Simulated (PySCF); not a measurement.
C3H7FOSi, SMILES C([SiH2][C@@H](C)F)=O. Heavy atoms are numbered as in [CH3:1][C@@H:2]([F:3])[SiH2:4][CH:5]=[O:6]. Hydrogens are named by the atom that carries them.

The structure is a stationary point at r2SCAN-D4/def2-SVP. The structure was generated by enumeration; whether it is a known compound was not checked. One conformer was computed; it need not be the lowest.

Computed with PBE/def2-TZVP (PySCF).

ESP charges are fitted to the potential on shells at 1.4 to 2.0 van der Waals radii. Atomic charges (e), one atom of each kind:

| atom | IAO | meta-Löwdin | ESP fit |
|---|---|---|---|
| C1 (CH3) | -0.44 | ? | -0.52 |
| C2 (CH) | -0.08 | -0.01 | 0.30 |
| F3 | -0.33 | -0.32 | -0.26 |
| Si4 (SiH2) | 0.65 | ? | 0.08 |
| C5 (CH) | 0.01 | ? | 0.33 |
| O6 | -0.34 | -0.33 | -0.37 |
| H on C1 | 0.15 | ? | 0.16 |
| H on C2 | 0.15 | 0.12 | 0.04 |
| H on Si4 | -0.10 | ? | -0.04 |
| H on C5 | 0.10 | 0.08 | 0.01 |

### Question
Some entries are withheld; supply them. (The exact figures need the calculation; the answer reports its results.)

### Answer

- C1 (CH3), meta-Löwdin: -0.35
- Si4 (SiH2), meta-Löwdin: 0.51
- C5 (CH), meta-Löwdin: 0.07
- H on C1, meta-Löwdin: 0.12
- H on Si4, meta-Löwdin: -0.07

### Question
Give the Mayer and Wiberg (Löwdin basis) orders of the bonds. (An estimate is asked for; the answer gives what the named calculation found.)

### Answer

```json
[
 {"bond": "C1–C2", "Mayer": "1.01", "Wiberg": "1.33"},
 {"bond": "C2–F3", "Mayer": "0.96", "Wiberg": "1.56"},
 {"bond": "C2–Si4", "Mayer": "0.96", "Wiberg": "1.06"},
 {"bond": "Si4–C5", "Mayer": "0.93", "Wiberg": "1.09"},
 {"bond": "C5–O6", "Mayer": "2.08", "Wiberg": "2.82"}
]
```
